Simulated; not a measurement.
Basis-set extrapolation for CH10AlBSi2 (PBE0-D4/def2-TZVP geometry, frozen core, the Gaussian-basis code of the program). Multiplicity 1, RHF reference.

|  | def2-TZVPP | def2-QZVPP |
| --- | --- | --- |
| HF | -888.155208 | -888.183028 |
| MP2 correlation | -0.637612 | -0.679131 |
| CCSD(T) correlation | -0.744615 | not run |

Energies in hartree. Use E(X) = E(∞) + A·exp(−7.88·√X) for Hartree–Fock and E(X) = E(∞) + B·X^(−2.97) for correlation, with X = 3 and 4, and add CCSD(T) minus MP2 of the smaller set to the MP2 limit.

What is the CCSD(T) energy at the basis-set limit?

HF limit: -888.183028 + (-0.027820) × 0.13774 = -888.18686. MP2 limit: -0.679131 + (-0.041519) × 0.74074 = -0.70989. Higher-order term: -0.744615 − (-0.637612) = -0.10700. Total: -889.00375 hartree, 272.9 kJ/mol below CCSD(T)/def2-TZVPP.

Wall-clock times of runs on this molecule (15 atoms): PBE0-D4/def2-TZVPP single point, 4.8 s; CCSD(T)/def2-TZVPP single point, 17 min. They ran on 4 threads of Arm Neoverse V2. The hosts were shared, and the program was a development build.
